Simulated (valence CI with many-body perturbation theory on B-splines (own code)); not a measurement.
# E1 line list for Rg106+

Calculated by relativistic CI+MBPT: three valence electrons over a frozen Dirac-Fock core [He], a basis of 11 s, 11 p, 9 d, 7 f, 5 g, 2 h, 1 i functions for each j, with the one-electron correlation potential Σ1, the two-electron term Σ2, the three-electron term Σ3, Breit, model QED; selected CI, second order for the rest (own B-spline code, finite nucleus).

No measured spectrum was set against this ion. As an estimate, large intervals hold to a few tenths of a per cent, small ones and those within an open d or f shell to about a per cent. The start configuration was taken from a lighter ion of the sequence.

Lines 151 to 200 of 289 in falling wavelength, among levels below 43371 eV, chosen from the strongest by gf and those to the six lowest levels. Wavelengths and rates use the calculated energies. Electric multipoles are in the length gauge, E1 and E2 with the static RPA response of the core. Weak lines are less certain than strong ones. Lines between different terms over intervals too small for the method are left out, as are lines whose strength nearly cancels.

Levels are named by their leading jj configuration (3d3/2^4 stands for four electrons in 3d with j = 3/2), which in mixed levels can hold well under half, so a name can repeat and another be missing. Letters in brackets count levels of one name in rising energy.

```csv
λ vac (Å),Upper,Lower,A (s⁻¹),S (a.u.)
1.084,(2p1/2 2p3/2^2) J=3/2,(2s 2p1/2 2p3/2) J=5/2,8.72e+13,2.19e-04
1.084,(2s 2p3/2^2) J=1/2,(2s^2 2p3/2) J=3/2,8.58e+14,1.08e-03
1.083,(2s 2p3/2^2) J=3/2,(2s^2 2p3/2) J=3/2,1.68e+15,4.21e-03
1.083,(2p1/2 2p3/2^2) J=5/2,(2s 2p1/2 2p3/2) J=5/2,7.89e+14,2.97e-03
1.081,(2p1/2 2p3/2^2) J=3/2,(2s 2p1/2 2p3/2) J=3/2 [a],8.21e+14,2.05e-03
1.080,(2p1/2 2p3/2^2) J=5/2,(2s 2p1/2 2p3/2) J=3/2 [a],2.27e+13,8.46e-05
1.073,(2p3/2^3) J=3/2,(2s 2p3/2^2) J=5/2,4.40e+14,1.07e-03
1.069,(2p1/2 2p3/2^2) J=1/2,(2s 2p1/2 2p3/2) J=3/2 [a],9.84e+12,1.19e-05
0.6540,(2s^2 3p1/2) J=1/2,(2s 2p1/2 2p3/2) J=3/2 [b],4.54e+13,1.25e-05
0.6487,(2s 2p1/2 3s) J=1/2 [a],(2s 2p1/2 2p3/2) J=3/2 [b],1.27e+14,3.41e-05
0.6477,(2s 2p1/2 3s) J=3/2,(2s 2p1/2 2p3/2) J=3/2 [b],3.37e+14,1.81e-04
0.6470,(2s 2p3/2 3s) J=3/2 [a],(2s 2p3/2^2) J=1/2,7.12e+14,3.81e-04
0.6459,(2p1/2^2 3s) J=1/2,(2p1/2^2 2p3/2) J=3/2,2.14e+15,5.70e-04
0.6449,(2s 2p1/2 3s) J=1/2 [b],(2s 2p1/2 2p3/2) J=3/2 [b],1.27e+15,3.38e-04
0.6441,(2p1/2 2p3/2 3s) J=5/2,(2p1/2 2p3/2^2) J=5/2,1.01e+15,8.01e-04
0.6441,(2p1/2 2p3/2 3s) J=3/2 [b],(2p1/2 2p3/2^2) J=5/2,1.09e+15,5.77e-04
0.6441,(2p1/2 2p3/2 3s) J=3/2 [a],(2p1/2 2p3/2^2) J=3/2,9.13e+14,4.81e-04
0.6438,(2p1/2 2p3/2 3s) J=1/2,(2p1/2 2p3/2^2) J=3/2,1.54e+15,4.06e-04
0.6428,(2s 2p3/2 3s) J=1/2,(2s 2p3/2^2) J=3/2,1.82e+15,4.77e-04
0.6426,(2s 2p1/2 3s) J=3/2,(2s 2p1/2 2p3/2) J=5/2,1.65e+15,8.63e-04
0.6424,(2s 2p1/2 3s) J=1/2 [a],(2s 2p1/2 2p3/2) J=3/2 [a],1.89e+15,4.96e-04
0.6420,(2s 2p3/2 3s) J=3/2 [b],(2s 2p3/2^2) J=3/2,9.61e+14,5.02e-04
0.6420,(2s 2p3/2 3s) J=5/2,(2s 2p3/2^2) J=5/2,1.03e+15,8.08e-04
0.6418,(2s^2 3s) J=1/2,(2s^2 2p3/2) J=3/2,2.17e+15,5.65e-04
0.6415,(2s 2p1/2 3s) J=3/2,(2s 2p1/2 2p3/2) J=3/2 [a],1.41e+14,7.37e-05
0.6402,(2s 2p3/2 3s) J=3/2 [a],(2s 2p3/2^2) J=5/2,1.62e+15,8.40e-04
0.5498,(2s 2p1/2 3d3/2) J=3/2 [a],(2s 2p1/2 2p3/2) J=3/2 [b],6.17e+14,2.02e-04
0.5490,(2s 2p1/2 3d3/2) J=5/2,(2s 2p1/2 2p3/2) J=3/2 [b],1.28e+14,6.28e-05
0.5485,(2p1/2^2 3d3/2) J=3/2,(2p1/2^2 2p3/2) J=3/2,1.39e+15,4.52e-04
0.5485,(2s 2p1/2 3d3/2) J=3/2 [b],(2s 2p1/2 2p3/2) J=3/2 [b],2.94e+14,9.58e-05
0.5483,(2s 2p1/2 3d3/2) J=1/2,(2s 2p1/2 2p3/2) J=3/2 [b],4.23e+14,6.88e-05
0.5461,(2s 2p1/2 3d3/2) J=3/2 [a],(2s 2p1/2 2p3/2) J=5/2,2.40e+13,7.72e-06
0.5453,(2s 2p1/2 3d3/2) J=5/2,(2s 2p1/2 2p3/2) J=5/2,1.23e+15,5.91e-04
0.5453,(2s 2p1/2 3d3/2) J=3/2 [a],(2s 2p1/2 2p3/2) J=3/2 [a],7.20e+14,2.30e-04
0.5448,(2s 2p1/2 3d3/2) J=3/2 [b],(2s 2p1/2 2p3/2) J=5/2,3.16e+14,1.01e-04
0.5445,(2s 2p1/2 3d3/2) J=5/2,(2s 2p1/2 2p3/2) J=3/2 [a],7.29e+13,3.49e-05
0.5444,(2s^2 3d3/2) J=3/2,(2s^2 2p3/2) J=3/2,1.42e+15,4.51e-04
0.5440,(2s 2p1/2 3d3/2) J=3/2 [b],(2s 2p1/2 2p3/2) J=3/2 [a],5.47e+14,1.74e-04
0.5438,(2s 2p1/2 3d3/2) J=1/2,(2s 2p1/2 2p3/2) J=3/2 [a],1.86e+14,2.95e-05
0.5339,(2s 2p1/2 3d5/2) J=5/2 [a],(2s 2p1/2 2p3/2) J=3/2 [b],8.45e+14,3.81e-04
0.5327,(2s 2p1/2 3d5/2) J=5/2 [b],(2s 2p1/2 2p3/2) J=3/2 [b],6.57e+15,2.94e-03
0.5327,(2s 2p1/2 3d5/2) J=3/2,(2s 2p1/2 2p3/2) J=1/2,6.27e+15,1.87e-03
0.5327,(2p1/2^2 3d5/2) J=5/2,(2p1/2^2 2p3/2) J=3/2,8.30e+15,3.72e-03
0.5325,(2s 2p1/2 3d5/2) J=3/2,(2s 2p1/2 2p3/2) J=3/2 [b],1.43e+15,4.26e-04
0.5304,(2s 2p1/2 3d5/2) J=5/2 [a],(2s 2p1/2 2p3/2) J=5/2,1.04e+14,4.61e-05
0.5297,(2s 2p1/2 3d5/2) J=7/2,(2s 2p1/2 2p3/2) J=5/2,8.39e+15,4.93e-03
0.5296,(2s 2p1/2 3d5/2) J=5/2 [a],(2s 2p1/2 2p3/2) J=3/2 [a],7.48e+15,3.29e-03
0.5293,(2s 2p1/2 3d5/2) J=5/2 [b],(2s 2p1/2 2p3/2) J=5/2,1.21e+15,5.29e-04
0.5291,(2s 2p1/2 3d5/2) J=3/2,(2s 2p1/2 2p3/2) J=5/2,8.01e+13,2.34e-05
0.5289,(2s^2 3d5/2) J=5/2,(2s^2 2p3/2) J=3/2,8.46e+15,3.71e-03
```

The calculation behind this took 1.9 min of wall time on one thread of Arm Neoverse V1. The host was shared with other jobs.
